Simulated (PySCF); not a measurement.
# NMR problem set

Computational details: geometry: GFN2-xTB, shieldings: GIAO PBE0/pcSseg-1, in PySCF 2.14.0 with density-fitted response routines (fast rotation and ring inversion assumed for equivalent nuclei, no relativistic terms, a single conformation, in vacuum).

Chemical shifts δ = σref − σ; $^{1}$H and $^{13}$C against TMS, all at this level. Splittings of carbon signals by F and P are missing where no couplings were computed. Where no couplings were computed, multiplicities follow the n + 1 count of equivalent neighbours, and m marks all less simple cases (inequivalent or close neighbours, rings, F or P nearby). Shifts are as computed. Against solution values, carbons near 30 ppm lie about +3 ppm off and those near 130 ppm about +5 ppm; carbons on Cl a further +6 ppm. Of 1211 compounds with measured shifts, 218 miss one by over three times the rms of a fit or turn the order of signals round; such compounds aren't used in these exercises. Carbons bonded to Cl come out too deshielded.

Q: C5H8ClF3Si. $^{1}$H NMR (400 MHz, computed): δ 4.21 (s, 3H), 3.24 (m, 2H), 2.13 (s, 3H). $^{13}$C{$^{1}$H} NMR (computed): δ 144.7 (C), 142.1 (C), 134.3 (C), 44.1 (CH2), 24.1 (CH3). Identify the compound.

A: SMILES C/C([SiH3])=C(/Cl)CC(F)(F)F. Rings plus π bonds: 1 (no ring in the answer). 5 carbon signals for 5 carbons: no two carbons are equivalent. Carbon types of the structure: 3 × C, 1 × CH2, 1 × CH3, leaving 3 H on heteroatoms. δC 144.7, 142.1: fully substituted alkene carbon; as expected for a trigonal carbon in a double bond. δC 134.3: CF3 carbon; 3 electronegative neighbours deshield it. δC 44.1: allylic sp3 CH2; aliphatic region, no heteroatom directly attached. δH 2.13: hydrogen on an allylic methyl carbon; allylic position.

The data come from this structure; uniqueness wasn't tested.

Q: C5H13OPSi. $^{1}$H NMR (300 MHz, computed): δ 6.22 (m, 1H), 5.78 (m, 1H), 5.45 (m, 2H), 4.28 (d, 2H), 2.21 (m, 2H), 1.15 (t, 3H), 0.92 (m, 2H). $^{13}$C{$^{1}$H} NMR (computed): δ 143.1 (CH), 133.0 (CH), 71.5 (CH2), 28.5 (CH2), 11.9 (CH3). Give a structure.

A: `CC/C=C/CO[SiH2]P`. 5 carbon signals for 5 carbons: no two carbons are equivalent. Carbon types of the structure: 2 × CH, 2 × CH2, 1 × CH3, leaving 4 H on heteroatoms. δC 143.1, 133.0: alkene CH; as expected for a trigonal carbon in a double bond. δC 71.5: allylic sp3 CH2 bonded to O; deshielded by the electronegative neighbour. δC 28.5: allylic sp3 CH2; a saturated carbon with 2 carbon neighbours and no heteroatom attached. δH 2.21: hydrogen on an allylic sp3 CH2; allylic position.

The data come from this structure; uniqueness wasn't tested.

Q: C7H10O4. $^{1}$H NMR (500 MHz, computed): δ 5.89 (m, 1H), 5.60 (m, 1H), 4.91 (d, 2H), 2.20 (s, 3H), 1.93 (d, 3H). $^{13}$C{$^{1}$H} NMR (computed): δ 170.3 (C), 155.0 (C), 132.7 (CH), 131.3 (CH), 70.5 (CH2), 23.6 (CH3), 21.8 (CH3). What is it?

A: `C/C=C/COC(=O)OC(C)=O`. The formula gives 3 degrees of unsaturation (no ring in the answer). 7 carbon signals for 7 carbons: no two carbons are equivalent. Carbon types of the structure: 2 × C, 2 × CH, 1 × CH2, 2 × CH3, which accounts for all hydrogens. δC 170.3: anhydride carbonyl carbon; lone-pair donation from the attached heteroatom keeps it upfield of a ketone carbonyl. δC 155.0: carbonate carbon; lone-pair donation from the attached heteroatom keeps it upfield of a ketone carbonyl. δC 132.7, 131.3: alkene CH; as expected for a trigonal carbon in a double bond. δC 70.5: allylic sp3 CH2 bonded to O; pulled downfield by the heteroatom.

The shifts were computed for this structure.

Cost: 3 timed runs behind this (PBE0/pcSseg-1 NMR shielding; inputs of 18 to 21 atoms) needed 55 s to 3.1 min of wall time each, on one thread of Arm Neoverse V2 or Intel Xeon at 2.5 GHz. The hosts were shared, so the times are rough.
